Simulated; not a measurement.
```yaml
crystal:
  periodic: [false, false, false]
  atoms:
    - {symbol: Os, position_ang: [0.394412, 0.536813, -0.353537]}
    - {symbol: C, position_ang: [-1.033015, 0.033476, 1.437418]}
    - {symbol: C, position_ang: [-0.462934, 1.331499, 1.661090]}
    - {symbol: C, position_ang: [0.952914, 1.162458, 1.840496]}
    - {symbol: C, position_ang: [1.272316, -0.226310, 1.655546]}
    - {symbol: C, position_ang: [0.040725, -0.930358, 1.427477]}
    - {symbol: H, position_ang: [-2.101306, -0.183937, 1.305359]}
    - {symbol: H, position_ang: [-1.016258, 2.275580, 1.746111]}
    - {symbol: H, position_ang: [1.677782, 1.969998, 2.018818]}
    - {symbol: H, position_ang: [2.269585, -0.677587, 1.736227]}
    - {symbol: H, position_ang: [-0.058049, -2.016122, 1.295372]}
    - {symbol: C, position_ang: [1.681325, -0.171665, -1.595070]}
    - {symbol: O, position_ang: [2.506821, -0.579719, -2.290327]}
    - {symbol: C, position_ang: [-0.403443, 1.760993, -1.605957]}
    - {symbol: O, position_ang: [-0.882298, 2.538671, -2.311175]}
    - {symbol: P, position_ang: [-1.138369, -1.311297, -1.592471]}
    - {symbol: F, position_ang: [-0.228944, -2.629757, -1.509143]}
    - {symbol: F, position_ang: [-0.883892, -0.896190, -3.116249]}
    - {symbol: F, position_ang: [-2.587383, -1.986557, -1.749994]}
basis:
  gaussian: {orbitals: def2-TZVP, initial_orbitals: start.molden}
total_charge: 1
magnetization: {spin_polarized: true, initial_magnetization: 2}
hamiltonian: {xc: pbe0, dispersion: d4}
scf: {omitted_lower_state_checks: [starts]}
output: {orbitals: {seedname: orbitals}}
```

The file start.molden holds the orbitals of an earlier run on this structure, at another level or in another basis.

```sh
$ dft run in.yaml --threads 6 --pin off --events-out ev --progress --plain --max-ram 7833MiB
```

Task: Does this run fit into the memory that it is given?

Result: No. It has 479 basis functions, and the program plans for 7.71 GiB where 7.64 GiB are given.

Run time: the PBE0-D4/def2-TZVP single point behind this (19 atoms in its input) lasted 16 s of wall time on 6 threads of Intel Xeon at 2.5 GHz. The host was shared, so the time is rough. The program was a development build.
